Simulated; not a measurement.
All-electron atom: Fm III in [Rn] 5f12. Method: Dirac Kohn-Sham, BLYP, spin-unpolarised, spherical densities, finite nucleus; open shells fill j = l - 1/2 first; Fermi nuclear charge, rms radius 5.89 fm (estimated from 0.836 A^(1/3) + 0.57 fm); computed with a radial shooting solver on a logarithmic mesh with Libxc functionals.

X-ray form factor f0, the Fourier transform of the density (f0(0) = 98):

sin(theta)/lambda (1/angstrom),f0 (electrons)
0.05,97.041
0.1,94.344
0.15,90.374
0.2,85.688
0.25,80.781
0.3,75.994
0.4,67.433
0.5,60.410
0.6,54.662
0.8,45.804
1,39.257
1.25,33.014
1.5,27.990
2,20.401

Timing: the calculation behind this took 0.19 s on one thread (processor not recorded).
